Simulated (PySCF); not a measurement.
Match each property card to its molecule.

Structures:
1. `C12C(C=C2)C=C1`
2. `[SiH3]Sc1cccs1`
3. `[CH3][Fe][CH3]` [quintet]
4. `Fc1nc(sc1)F`
5. `[H][Ge]([H])([H])[O]C(C)(C)C`

Card P (geometry GFN2-xTB):
* Rotational constants A, B, C: 3.414, 1.057, 0.815 GHz
* Static isotropic polarisability (wB97X-D/def2-SVPD): 110.3 au
* 13C chemical shifts (computed TMS as zero) by class (GIAO PBE0/pcSseg-1): 146.7 (1 C), 132.2 (1 C), 131.2 (1 C), 130.2 (1 C) ppm
* Strongest line among the 8 lowest singlet transitions (TDDFT wB97X-D/def2-SVPD): S2 at 5.01 eV (247 nm, f = 0.206)
* Lowest singlet excitation (TDDFT wB97X-D/def2-SVPD): 4.79 eV (259 nm, f = 0.002)
* HOMO energy (wB97X-D/def2-SVPD): -7.87 eV

Card Q (geometry PBE0-D3(BJ)/def2-SVP):
- Rotational constants A, B, C: 4.314, 1.203, 1.203 GHz
- Static isotropic polarisability (CAM-B3LYP/def2-SVPD): 84.3 au
- Lowest singlet excitation (TDDFT CAM-B3LYP/def2-SVPD): 6.79 eV (183 nm, f = 0.010)
- Isotropic shieldings of nuclei other than C and H, by class (GIAO B3LYP/pcSseg-1 (pcSseg-2 on Ge)): 260 (1 O), 1415 (1 Ge) ppm
- Lowest triplet excitation (Tamm–Dancoff) (TDA CAM-B3LYP/def2-SVPD): 6.40 eV
- Point group: C1

Card R (geometry PBE0-D3(BJ)/def2-SVP):
* Rotational constants A, B, C: 4.247, 1.950, 1.336 GHz
* Dipole moment (PBE0-D3(BJ)/def2-SVP): 2.54 D
* Point group: Cs

Card S (geometry PBE0-D3(BJ)/def2-SVP):
- Rotational constants A, B, C: 79.672, 3.637, 3.637 GHz
- Largest isotropic hyperfine couplings (means over sets of like nuclei) (unrestricted PBE0/IGLO-III on C, def2-TZVP with a decontracted core on Fe, pcH-1 on H, mean-field spin–orbit): 57Fe +41.3, 13C -13.4 (×2), 1H +6.1 (×6) MHz
- Dipole moment (PBE0-D3(BJ)/def2-SVP): 0.06 D
- Isotropic g value (unrestricted PBE0/IGLO-III on C, def2-TZVP with a decontracted core on Fe, pcH-1 on H, mean-field spin–orbit): 2.0533

Card T (geometry GFN2-xTB):
* Rotational constants A, B, C: 7.814, 4.660, 3.627 GHz
* Static isotropic polarisability (wB97X-D/def2-SVPD): 60.5 au
* Point group: C2v
* Strongest line among the 8 lowest singlet transitions (TDDFT wB97X-D/def2-SVPD): S8 at 7.76 eV (160 nm, f = 0.223)
* Largest of the computed one-bond spin–spin couplings (means over like bonds) (B3LYP/pcJ-1, spin–dipole term left out): 13C–1H +180.6 (×4), 13C–1H +165.5 (×2), 13C–13C +74.5 (×2), 13C–13C +33.2 (×4), 13C–13C +24.3 Hz

Each SMILES stands for a single optimised conformer of the isolated species, non-relativistic unless stated; the electronic structure was computed with PySCF and density fitting. Hyperfine couplings of like nuclei are means over topologically equivalent atoms, whose single values can differ widely in one geometry; on GFN2-xTB geometries they can lie far from the values at a DFT minimum. NMR classes are plain means over equivalent atoms (diastereotopic ones count apart unless rotation or inversion swaps them), as if these changed places fast.

Which card belongs to which structure?

P = 2, Q = 5, R = 4, S = 3, T = 1. What ties each card to its structure:
- 1 (card T), C6H6, monoisotopic mass 78.0 u, 6 heavy atoms: point group C2v; an asymmetric top with C = 3.627 GHz; polarisability 60.5 au for 42 electrons.
- 2 (card P), C4H6S2Si, monoisotopic mass 146.0 u, 7 heavy atoms: 4 C in 4 classes; the least shielded carbon (146.7 ppm) is a substituted aromatic carbon; an asymmetric top with C = 0.815 GHz, the lowest such constant on the cards; polarisability 110.3 au for 76 electrons.
- 3 (card S), C2H6Fe, monoisotopic mass 86.0 u, 3 heavy atoms: a nearly prolate symmetric top with C = 3.637 GHz, the highest such constant on the cards; dipole 0.06 D; an open shell with its largest isotropic coupling to 57Fe.
- 4 (card R), C3HF2NS, monoisotopic mass 121.0 u, 7 heavy atoms: point group Cs; an asymmetric top with C = 1.336 GHz; dipole 2.54 D.
- 5 (card Q), C4H12GeO, monoisotopic mass 150.0 u, 6 heavy atoms: point group C1; an asymmetric top with C = 1.203 GHz; polarisability 84.3 au for 76 electrons.

Timing: 10 timed runs behind this (inputs of 8 to 18 atoms) took 17 s to 3.7 min of wall time each (median 39 s), on one thread of Arm Neoverse V1 (where recorded). Of these: PBE0/pcSseg-1 NMR shielding (13 atoms), 22 s; TDDFT wB97X-D/def2-SVPD (2 runs, 12 to 13 atoms), 17 to 40 s each; B3LYP/pcJ-1 indirect spin-spin coupling (12 atoms), 30 s; B3LYP/pcSseg-1 Ge:pcSseg-2 NMR shielding (18 atoms), 38 s; PBE0-D3(BJ)/def2-SVP geometry optimisation (3 runs, 8 to 18 atoms), 29 s to 3.7 min each; TDDFT CAM-B3LYP/def2-SVPD (18 atoms), 1.8 min. The times give a sense of scale, and aren't a controlled comparison. Some hosts were shared, so the times are rough.
